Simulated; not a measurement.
An input meant for Pb2O5H6, a hydroxylated oxide cluster (charge 0, singlet; atoms displaced at random, 0.03 Å in each coordinate).

```yaml
crystal:
  periodic: [false, false, false]
  atoms:
    - {symbol: Pb, position_ang: [1.074253, 0.241474, -1.378965]}
    - {symbol: Pb, position_ang: [-0.530208, -1.111290, 1.295566]}
    - {symbol: O, position_ang: [-2.782097, -0.223288, 0.300952]}
    - {symbol: O, position_ang: [-0.842565, -1.474811, -0.870147]}
    - {symbol: O, position_ang: [1.604260, -1.127792, 0.318217]}
    - {symbol: O, position_ang: [-0.449907, 0.970491, 0.312875]}
    - {symbol: O, position_ang: [2.164544, 1.512182, 0.146827]}
    - {symbol: H, position_ang: [-2.452042, -0.668901, -0.451863]}
    - {symbol: H, position_ang: [-2.385974, 0.687817, 0.213537]}
    - {symbol: H, position_ang: [-0.602279, -2.373152, -1.228152]}
    - {symbol: H, position_ang: [2.196123, -0.412763, 0.743269]}
    - {symbol: H, position_ang: [0.289760, 1.485788, 0.658034]}
    - {symbol: H, position_ang: [2.721271, 2.219669, -0.122982]}
basis:
  gaussian: {orbitals: def2-mTZVPP, final_grid: {core_spheres: 1, valence_spheres: 1, degree: 1}}
hamiltonian: {xc: {name: PBE}}
scf: {omitted_lower_state_checks: [starts]}
output: {forces: true}
```

```sh
$ dft run in.yaml --threads 4 --pin off --events-out ev --progress --plain --max-ram 8704MiB
```

Output, abridged:

```
Functional definition: PBE
1811 factors; their error is unknown
mean field evaluation 1: about -20796.5595 eV, gradient 1.4e2 eV
mean field evaluation 2: about -20337.7643 eV, gradient 3.8e2 eV
mean field evaluation 4: about -20824.3159 eV, gradient 5.7e1 eV
mean field evaluation 8: about -20829.4934 eV, gradient 9.1e-1 eV
mean field evaluation 16: about -20900.0115 eV, gradient 2.4e2 eV
mean field evaluation 32: about -21142.6168 eV, gradient 4.1e-1 eV
a density is far from that of the atoms, so the factors are made again for it
2728 factors; integrals over basis functions are off by at most 7.8e-4 eV
mean field evaluation 64: about -21139.2338 eV, gradient 9.3e0 eV
mean field -21143.21517298 eV, -776.9988262209 hartree, gradient 1.3e-5 eV, S^2 0.000000; 0 other end points of the search recorded, 0 dependent functions left out
reference -21143.21542120 eV, -776.9988353429 hartree; 45, 45 occupied and 177, 177 virtual orbitals, 2728 factors
Total energy: -21143.21542120 eV, -776.9988353429 hartree
Atom 0 at     1.074253     0.241474    -1.378965 Å, force    10.547461    10.409492   131.047368 eV/Å
Atom 1 at    -0.530208    -1.111290     1.295566 Å, force    34.821348    69.799329  -110.815460 eV/Å
Atom 2 at    -2.782097    -0.223288     0.300952 Å, force    39.016998   -12.468465    -9.870384 eV/Å
Atom 3 at    -0.842565    -1.474811    -0.870147 Å, force     3.863267    23.841987    53.513472 eV/Å
Atom 4 at     1.604260    -1.127792     0.318217 Å, force   -82.481230   116.831105   -29.321153 eV/Å
Atom 5 at    -0.449907     0.970491     0.312875 Å, force    22.485790   -78.343904   -47.150283 eV/Å
Atom 6 at     2.164544     1.512182     0.146827 Å, force   -30.524105  -106.030547    23.956043 eV/Å
Atom 7 at    -2.452042    -0.668901    -0.451863 Å, force    35.599319   -17.401643     6.784161 eV/Å
Atom 8 at    -2.385974     0.687817     0.213537 Å, force    -4.762800   -18.327291    33.699114 eV/Å
Atom 9 at    -0.602279    -2.373152    -1.228152 Å, force   -13.080832    22.048875     7.153958 eV/Å
Atom 10 at     2.196123    -0.412763     0.743269 Å, force   -24.853486    35.695249   -22.760611 eV/Å
Atom 11 at     0.289760     1.485788     0.658034 Å, force     3.536596   -17.443294   -16.189324 eV/Å
Atom 12 at     2.721271     2.219669    -0.122982 Å, force     5.831672   -28.610893   -20.046902 eV/Å
Dipole moment:     0.282377     1.100206    -0.061380 e Å
Checks for a lower state left out: starts
```

In this input the integration grid is far too coarse. The run converged. The result belongs to that input, not to the species as meant.

In the def2 sets Pb takes a core potential; there is no spin–orbit coupling.

Timing: the run behind this (13 atoms in its input) took 36 s of wall time on 4 threads of Arm Neoverse V2. The host was shared, and the program was a development build.
